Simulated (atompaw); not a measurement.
# PBE PAW (atompaw) dataset for lawrencium, scalar-relativistic all-electron reference.

atompaw 4.2.0.5 input, output lines left out:

```
Lr 103
GGA-PBE scalarrelativistic loggrid 2001 logderivrange -2 5 176
7 7 6 5 0 0
7 1 0
6 2 1
0 0 0
c
c
c
c
c
c
v
c
c
c
c
c
v
c
c
c
v
c
c
2
3.00 2.95 2.85 2.35
y
0.5
n
y
4.3
n
y
0.7
n
custom rrkj vanderbiltortho sinc
bessel
3.00
3.00
3.00
3.00
3.00
3.00
```

All-electron outer shells of the reference configuration (PBE, scalar-relativistic, ld1.x):

```csv
shell,level (eV),outermost node (bohr),outermost maximum (bohr)
6p,-29.77,0.72,1.32
5f,-11.69,0.35,0.76
7s,-5.19,1.40,2.90
6d,-1.30,0.86,2.12
7p,-1.11,1.86,4.55
```

Question: Does the generator finish with these settings?

Answer: Yes, a potential is produced.

Question: Estimate the cutoffs (Ry, on a coarse ladder) from which the occupation-weighted sum of valence levels, in a spherical-Bessel basis at the reference potential, stays within 10 and 1 mRy of its value at 400 Ry.

Answer: 8 Ry and 10 Ry.

Question: What does a ghost test show?

Answer: No extra level below or beside the all-electron valence levels (s, p, d, f tested).

Question: Is the overlap operator S = 1 + Σ q|β⟩⟨β| positive definite (Bessel basis up to 400 Ry)?

Answer: Yes: its lowest eigenvalue is 0.40 (s channel).

Question: Which valence shell sets the plane-wave cutoff?

Answer: 6d: its level needs 10 Ry to come within 1 mRy, against 6 Ry for 7s.

The atompaw run behind this took 63 s (wall time) on one thread (processor not recorded).
